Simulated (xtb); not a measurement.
H₂ISi, charge +1, triplet, geometry from GFN2-xTB of the parent state (a state made from the parent by changing its charge; the spin is typed, not shown lowest); GFN2-xTB in xtb 6.7.1.

Here is a job for xtb.
```
$ xtb mol.xyz --gfn 2 --chrg 1 --uhf 2 --json

# file mol.xyz
4

Si    -1.84359992     0.03632497     0.38543371
I      0.57775042    -0.01202724    -0.09551073
H     -2.37465293     1.28448625    -0.13593458
H     -2.43572063    -1.15559223    -0.19806885
```

The log (banner, timings and long lists left out):

```
   ID    Z sym.   atoms
    1   14 Si     1
    2   53 I      2
    3    1 H      3, 4

           -------------------------------------------------
          |                Calculation Setup                |
           -------------------------------------------------

           -------------------------------------------------
          |                 G F N 2 - x T B                 |
           -------------------------------------------------

          ...................................................
          :                      SETUP                      :
          :.................................................:
          :  # basis functions                  22          :
          :  # atomic orbitals                  20          :
          :  # shells                            8          :
          :  # electrons                        12          :
          :  max. iterations                   250          :
          :  Hamiltonian                  GFN2-xTB          :
          :  restarted?                      false          :
          :  GBSA solvation                  false          :
          :  PC potential                    false          :
          :  electronic temp.          300.0000000     K    :
          :  accuracy                    1.0000000          :
          :  -> integral cutoff          0.2500000E+02      :
          :  -> integral neglect         0.1000000E-07      :
          :  -> SCF convergence          0.1000000E-05 Eh   :
          :  -> wf. convergence          0.1000000E-03 e    :
          :  Broyden damping             0.4000000          :
          :  net charge                          1          :
          :  unpaired electrons                  2          :
          ...................................................

 iter      E             dE          RMSdq      gap      omega  full diag
   1     -5.7933041 -0.579330E+01  0.114E+01    2.23       0.0  T
   2     -5.6297742  0.163530E+00  0.130E+01    2.31       1.0  T
   3     -6.0292477 -0.399473E+00  0.774E+00    2.48       1.0  T
   4     -6.0187339  0.105137E-01  0.883E+00    2.48       1.0  T
   5     -6.0045256  0.142083E-01  0.148E+01    2.62       1.0  T
   6     -6.0344287 -0.299031E-01  0.152E+00    2.56       1.0  T
   7     -6.0352424 -0.813680E-03  0.233E+00    2.59       1.0  T
   8     -6.0367280 -0.148564E-02  0.603E-01    2.61       1.0  T
   9     -6.0366929  0.350759E-04  0.475E-01    2.62       1.0  T
[...]
         :: total energy              -6.008421576919 Eh    ::
[...]
        18                          0.3865761              10.5193
       ...                                ...                  ...
        20                          0.5664600              15.4142
      -------------------------------------------------------------
                  HL-Gap            0.0960525 Eh            2.6137 eV
             Fermi-level           -0.5820003 Eh          -15.8370 eV

     #   Z          covCN         q      C6AA      α(0)
     1  14 Si       2.705     0.509   174.534    29.014
     2  53 I        0.863     0.230   355.338    32.541
     3   1 H        0.921     0.131     1.531     1.935
     4   1 H        0.921     0.131     1.531     1.935

 Mol. C6AA /au·bohr⁶  :       1177.845054
 Mol. C8AA /au·bohr⁸  :      89546.428331
 Mol. α(0) /au        :         65.426384

Wiberg/Mayer (AO) data.
largest (>0.10) Wiberg bond orders for each atom

 ---------------------------------------------------------------------------
     #   Z sym  total        # sym  WBO       # sym  WBO       # sym  WBO
 ---------------------------------------------------------------------------
     1  14 Si   2.608 --     2 I    1.097     3 H    0.756     4 H    0.756
     2  53 I    1.401 --     1 Si   1.097     4 H    0.152     3 H    0.152
     3   1 H    0.929 --     1 Si   0.756     2 I    0.152
     4   1 H    0.929 --     1 Si   0.756     2 I    0.152
 ---------------------------------------------------------------------------

Topologies differ in total number of bonds
Writing topology from bond orders to xtbtopo.mol

molecular dipole:
                 x           y           z       tot (Debye)
 q only:       -2.707       0.061       0.246
   full:       -2.659       0.065       0.064       6.763
molecular quadrupole (traceless):
                xx          xy          yy          xz          yz          zz
 q only:       10.992      -0.356      -4.678      -1.441       0.078      -6.314
  q+dip:        9.561      -0.318      -3.044       0.077       0.086      -6.517
   full:        9.863      -0.313      -2.818      -0.168       0.112      -7.045

           -------------------------------------------------
          | TOTAL ENERGY               -6.008421576919 Eh   |
          | GRADIENT NORM               0.034776680871 Eh/α |
          | HOMO-LUMO GAP               2.613720504276 eV   |
           -------------------------------------------------

normal termination of xtb
```
